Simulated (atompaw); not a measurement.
# Scattering properties, PAW (atompaw) potential for zirconium (Zr)

atompaw 4.2.0.5 input, output lines left out:

```
Zr 40
GGA-PBE scalarrelativistic loggrid 1500 logderivrange -6 5 276
5 5 4 0 0 0
5 0 1.75
5 1 0.25
4 2 2
0 0 0
c
c
c
v
v
c
c
v
v
c
v
2
2.50 2.00 2.10 2.40
n
n
y
2.1
n
custom polynom gramschmidtortho sinc
bessel
1.45
2.50
1.90
2.50
2.50
2.05
```

The phase is arctan(r·u′/u) with u = r·R(r), unwrapped; energies in Ry, scanned from -6 to 5 Ry. A pole is an energy at which the radial function vanishes at the test radius. The pseudo phase is shifted by a multiple of π to meet the all-electron one at the reference energy, and phase errors are pseudo minus all-electron; the curves can meet again beyond the range given. Levels narrower than the energy grid can be missing from the lists of poles.

**Question.** For each channel, where are the poles, and over which energies does the pseudopotential scatter like the atom?

**Answer.**

| channel | radius (bohr) | reference energy (Ry) | poles, all-electron | poles, pseudo | unbroken range about the reference energy with phases within 0.05 rad | phase error 1 Ry above the reference energy (rad) |
| --- | --- | --- | --- | --- | --- | --- |
| s | 2.52 | -0.34 | -3.93, 3.67 | -3.93, 3.57 | the whole range | -0.002 |
| p | 2.52 | -0.12 | -2.19, 4.98 | -2.19 | the whole range | +0.001 |
| d | 2.52 | -0.28 | 0.55 | 0.55 | the whole range | +0.000 |

Phases in the d channel:

| E (Ry) | all-electron | pseudo |
| --- | --- | --- |
| -6.00 | 1.405 | 1.405 |
| -5.52 | 1.397 | 1.397 |
| -5.04 | 1.388 | 1.388 |
| -4.56 | 1.378 | 1.378 |
| -4.08 | 1.365 | 1.366 |
| -3.60 | 1.350 | 1.350 |
| -3.12 | 1.330 | 1.331 |
| -2.64 | 1.304 | 1.304 |
| -2.16 | 1.266 | 1.266 |
| -1.68 | 1.203 | 1.204 |
| -1.20 | 1.076 | 1.077 |
| -0.72 | 0.659 | 0.659 |
| -0.24 | -0.886 | -0.886 |
| 0.24 | -1.452 | -1.452 |
| 0.72 | -1.617 | -1.616 |
| 1.20 | -1.713 | -1.712 |
| 1.68 | -1.800 | -1.799 |
| 2.16 | -1.909 | -1.909 |
| 2.64 | -2.097 | -2.096 |
| 3.12 | -2.541 | -2.534 |
| 3.60 | -3.513 | -3.489 |
| 4.08 | -4.153 | -4.135 |
| 4.56 | -4.396 | -4.382 |

Run time: the atompaw run behind this took 6.8 s of wall time on one thread (processor not recorded).
